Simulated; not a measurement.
Reactions of FH₅SSi₂, SMILES `F[SiH2][SiH2]S`.

Calculated with an electronic-structure code (gas phase, PBE0-D4/def2-TZVP geometries, no zero-point term in ΔE). CCSD(T)/CBS is the MP2 limit (def2-TZVPP, def2-QZVPP) plus CCSD(T) − MP2 in def2-TZVPP, frozen cores. This one scheme is used for every species. Functionals use def2-TZVPP. def2 core potentials past Kr. For Ga, Sb outer-core shells are correlated without core-valence functions, which leaves a few kJ/mol of doubt a bond. Scalar relativity is left out up to krypton. Each species was taken in one conformer, which may not be the lowest. Close contacts that the SMILES don't draw, and that count in the energies: S···Ga 2.84 Å in `[CH3][GaH][SiH2]S`.

```csv
reaction,B2PLYP (eV)
`F[SiH2][SiH2]S` + `[CH3][GaH][N]=C=O` → `O=C=N[SiH2]F` + `[CH3][GaH][SiH2]S`,-0.23
`F[SiH2][SiH2]S` + `[OH][GaH][GaH2]` → `S[SiH2][GaH2]` + `[OH][GaH][SiH2]F`,0.12
`F[SiH2][SiH2]S` + H₂ → `F[SiH3]` + `[SiH3]S`,-0.35
`F[SiH2][SiH2]S` + `OCCO[SiH3]` → `F[SiH2]O[SiH3]` + `OCC[SiH2]S`,-2.25
`F[SiH2][SiH2]S` + `FCS` → `SC[SiH2]S` + `F[SiH2]F`,-2.52
`F[SiH2][SiH2]S` + `O[BH][SbH2]` → `OB[SiH2][SiH2]F` + `[SH][SbH2]`,0.25
`F[SiH2][SiH2]S` + `BC[SiH2]F` → `BC[SiH2]S` + `F[SiH2][SiH2]F`,0.15
```

Question: Give the CCSD(T)/CBS values in the same order. (An estimate is asked.)

Answer: The calculation gave: -0.26, 0.12, -0.27, -2.28, -2.60, 0.27, 0.16 eV.

Largest T1 diagnostic: 0.015, for `O=C=N[SiH2]F`.

Wall-clock times of runs on species here (2 to 13 atoms): PBE0-D4/def2-TZVPP single point (22 runs), 0.05 to 4.7 s each; PBE0-D4/def2-TZVP vibrational analysis (17 runs), 0.15 s to 3.4 min each. They ran on 2 to 4 threads of various AMD EPYC, Arm Neoverse and Intel Xeon processors (where recorded). Some hosts were shared, so the times are rough. The program was a development build.
